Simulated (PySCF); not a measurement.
Ligands exchanged one at a time, B N(CH3)2-H. All species are isolated molecules in the gas phase. One relaxed conformer stands for each flexible species; it need not be the lowest. Strings in code marks are SMILES.

Method: B3LYP-D3(BJ)/def2-TZVP // PBE0-D4/def2-SVP in PySCF. B3LYP has the VWN-RPA correlation part, as in Gaussian. Excitations are Tamm–Dancoff values on a coarser integration grid. The basis has no diffuse functions, so Rydberg states are missing or too high.

```csv
species,S1 excitation (TDA) (eV),S1 oscillator strength,S1–T1 gap (TDA) (eV),HOMO (eV)
0 of 3 N(CH3)2 replaced by H (`CN(C)B(N(C)C)N(C)C`),5.29,(withheld),(withheld),-5.66
"1 of 3 N(CH3)2 replaced by H (`CN(C)BN(C)C` (C–N–B–N torsion -16°, N–B–N–C torsion -16°))",5.47,0.005,0.46,-5.69
2 of 3 N(CH3)2 replaced by H (`BN(C)C` (H–B–N–C torsion 0°)),6.88,(withheld),1.85,-7.22
3 of 3 N(CH3)2 replaced by H (`B`),–,–,–,-9.70
```

Question: Fill in the missing entries.

Answer: 
- 0 of 3 N(CH3)2 replaced by H (`CN(C)B(N(C)C)N(C)C`), S1 oscillator strength: 0.006
- 0 of 3 N(CH3)2 replaced by H (`CN(C)B(N(C)C)N(C)C`), S1–T1 gap (TDA) (eV): 0.08
- 2 of 3 N(CH3)2 replaced by H (`BN(C)C` (H–B–N–C torsion 0°)), S1 oscillator strength: 0.324
